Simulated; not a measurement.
Species: Rn LXVI. Configuration: [Ar] 3d3. Calculated with a radial shooting solver on a logarithmic mesh with Libxc functionals: scalar-relativistic Kohn-Sham, exchange-only LDA, spin-polarised, spherical densities, point nucleus; open shells are filled with parallel spins first (spin-orbit coupling, left out, can overturn this in heavy ions).

Unscreened Slater integrals over Kohn-Sham orbitals (hartree). They are taken over the spin-up orbitals. Empty in this configuration: 4s.

integral,value
"F0(3d,3d)",6.5025
"F2(3d,3d)",3.3668
"F4(3d,3d)",2.1795
"F0(3d,3p)",6.0340
"F2(3d,3p)",2.8916
"G1(3d,3p)",3.0604
"G3(3d,3p)",2.0580
"F0(3d,3s)",6.0438
"G2(3d,3s)",2.4476
"F0(3d,2p)",8.2162
"F2(3d,2p)",2.5093
"G1(3d,2p)",2.3759
"G3(3d,2p)",1.3687
"F0(3d,4s)",3.7731
"G2(3d,4s)",0.37220
"F0(3p,3p)",5.7693
"F2(3p,3p)",2.8744
"F0(3p,3s)",5.7658
"G1(3p,3s)",3.7516
"F0(3p,2p)",7.6541
"F2(3p,2p)",1.9626
"G0(3p,2p)",0.79302
"G2(3p,2p)",0.87546
"F0(3p,4s)",3.6957
"G1(3p,4s)",0.39400
"F0(3s,3s)",5.7759
"F0(3s,2p)",7.5489
"G1(3s,2p)",0.79274
"F0(3s,4s)",3.6962
"G0(3s,4s)",0.30378
"F0(2p,2p)",15.830
"F2(2p,2p)",7.4521
"F0(2p,4s)",4.2699
"G1(2p,4s)",0.24430
"F0(4s,4s)",3.0240

Derived for the open shells (J is the average intra-shell exchange parameter used in DFT+U). 3d: Racah B = F2/49 - 5 F4/441 = 0.04400 hartree, C = 35 F4/441 = 0.1730 hartree, C/B = 3.93, F4/F2 = 0.647, J = (F2 + F4)/14 = 0.3962 hartree.

Cost: the run behind this took 0.15 s of wall time on one thread (processor not recorded).
